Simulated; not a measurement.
Reactions of C$_{2}$H$_{9}$BSSi (`BC[SiH2]SC`).

Computed with an electronic-structure code on PBE0-D4/def2-TZVP structures; ΔE is electronic, products minus reactants. CBS: MP2 limit from def2 TZ/QZ plus the TZ coupled-cluster correction, frozen cores. This one scheme is used for every species. Triplets are unrestricted, without spin–orbit coupling. Each species was taken in one conformer, which may not be the lowest. Close contacts that the SMILES don't draw, and that count in the energies: S···B 2.10 Å in `BC[SiH2]SC`.

(1) Order these by ΔE at CCSD(T)/CBS, lowest first. (Best estimate.)
A. `BC[SiH2]SC` + H₂S → `BC[SiH2]S` + CH₃SH
B. `BC[SiH2]SC` + HCl → `BC[SiH2]Cl` + CH₃SH
C. `BC[SiH2]SC` + `O[SiH2][AlH2]` → `BCO[SiH2][AlH2]` + `CS[SiH3]`
D. `BC[SiH2]SC` + H–F → `CS[SiH2]CF` + BH₃
E. `BC[SiH2]SC` → `[CH2]` (triplet) + `BC[SiH2]S`
F. `BC[SiH2]SC` + CH₃OH → `CO[SiH2]SC` + `BC`
G. `BC[SiH2]SC` + `CB(N)[SiH3]` → `BC[SiH2][SiH3]` + `CSB(C)N`
H. `BC[SiH2]SC` → `BCS[SiH2]C`

Largest T1 diagnostic: 0.013, for `CB(N)[SiH3]`.

## Answers

(1) F (-20.2 kcal/mol), B (-8.7 kcal/mol), G (-4.9 kcal/mol), A (+0.7 kcal/mol), H (+4.3 kcal/mol), C (+30.1 kcal/mol), D (+34.9 kcal/mol), E (+101.5 kcal/mol).

Wall-clock times of runs on species here: PBE0-D4/def2-TZVP vibrational analysis (18 runs), 1.2 s to 4.6 min each. They ran on 2 to 4 threads of various AMD EPYC, Arm Neoverse and Intel Xeon processors (where recorded), plus one NVIDIA H100 GPU for one of the runs. Some shared hosts and GPUs; development build.
